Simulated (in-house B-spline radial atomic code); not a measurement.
# Ionising Sg28+ with different functionals

Computed with an all-electron radial atomic-structure program (B-spline basis): scalar-relativistic (spin-free X2C) Hamiltonian, Fermi nucleus of rms radius 5.96664 fm, spin-polarised at highest spin, spherical fractional occupations for the functionals. The ionisation energy is the difference of two self-consistent energies, [Xe] 4f14 5d10 → [Xe] 4f14 5d9, without Breit or QED terms; ε is the level of the shell that loses the electron (its least bound occupied spin orbital). There is no spin-orbit coupling in this Hamiltonian.

Hybrids are left out here: with spherical fractional occupations of an open shell their exact exchange keeps a self-interaction that integer-occupation calculations don't have.

| method | rung | ΔSCF (eV) | -ε(5d) (eV) |
| --- | --- | --- | --- |
| BP86 | GGA | 896.12 | 877.80 |
| PBE | GGA | 895.98 | 877.68 |
| RPBE | GGA | ? | ? |
| revTPSS | meta-GGA | ? | ? |

(1) What does revTPSS give?

(2) What does RPBE give?

(3) How do they compare with the NIST value?

Answers

(1) ΔSCF 896.31 eV, and -ε(5d) = 878.04 eV.

(2) ΔSCF 896.00 eV, and -ε(5d) = 877.70 eV.

(3) NIST lists 885 eV ± 4 (tabulated theory, ground level to ground level). Errors run from +10.98 to +11.31 eV. The correlated functionals all miss on the same side by more than they spread, so the cause is common to them (spin-orbit coupling, Breit-QED terms, multiplet and fine-structure energies, or a listed next ion that isn't the cheapest removal here) and closeness doesn't rank the functionals.

Run times: 4 timed runs behind this took 0.3 to 0.56 s of wall time each, on one thread (processor not recorded).
